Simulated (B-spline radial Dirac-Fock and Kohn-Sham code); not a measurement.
**Radiative decay of the M3 hole in Sg²⁺**

System: seaborgium as Sg²⁺ in the configuration [Rn] 5f14 6d3 7s1 (predicted ground configuration).

Input file task.json (cfg lists n, l and occupation; rrms is the nuclear radius in fm):

```json
{"items": [{
  "Z": 106,
  "q": 2,
  "cfg": [[1, 0, 2], [2, 0, 2], [2, 1, 6], [3, 0, 2], [3, 1, 6], [3, 2, 10], [4, 0, 2], [4, 1, 6], [4, 2, 10], [4, 3, 14], [5, 0, 2], [5, 1, 6], [5, 2, 10], [5, 3, 14], [6, 0, 2], [6, 1, 6], [6, 2, 3], [7, 0, 1]],
  "A": 269,
  "rrms": 5.9666,
  "do": ["binding", "quiet", "decay"],
  "holes": ["K", "L1", "L2", "L3", "M1", "M2", "M3", "M4", "M5", "N1", "N2", "N3", "N4", "N5", "N6", "N7"]
}]}
```

Command: `python xray_run.py task.json out`

The computed values come from a radial B-spline solver: independent-particle rates on relativistic LDA orbitals of the hole state (multipoles up to L = 3, Coulomb Auger matrix elements, transition energies from Dirac-Fock).

```
 line  multipole  energy (eV)  rate (s⁻¹)  share (%)
M3-M4         E1        724.2    3.28e+11     0.0657
M3-M5         E1       1065.8    1.03e+13       2.06
M3-N1         E1       3914.6    8.25e+13       16.5
M3-N2         E2       4140.2    3.25e+11     0.0650
M3-N3         E2       4671.0    2.86e+11     0.0574
M3-N4         E1       5020.5    3.57e+13       7.15
   Mγ         E1       5111.1    2.56e+14       51.3
M3-N6         E2       5572.2    8.76e+11      0.175
M3-N7         E2       5597.5    5.23e+12       1.05
M3-O1         E1       5757.9    2.26e+13       4.52
M3-O2         E2       5855.8    8.10e+10     0.0162
M3-O3         E2       5997.9    9.01e+10     0.0180
M3-O4         E1       6141.8    9.10e+12       1.82
M3-O5         E1       6162.8    6.73e+13       13.5
M3-P1         E1            –    4.91e+12      0.984
M3-O6         E2       6329.3    9.44e+10     0.0189
M3-O7         E2       6332.9    5.75e+11      0.115
M3-P4         E1       6360.8    2.83e+11     0.0568
M3-Q1         E1       6361.5    4.03e+11     0.0808
M3-P5         E1       6362.1    2.03e+12      0.406
```

The listed lines hold 100.0 % of the radiative rate. A dash stands for an energy that rests on an unreliable hole state. The radiative width is 0.328 eV in the length form and 0.328 eV in the velocity form; the two differ because the transition energies are not eigenvalue differences of the potential that gave the orbitals.
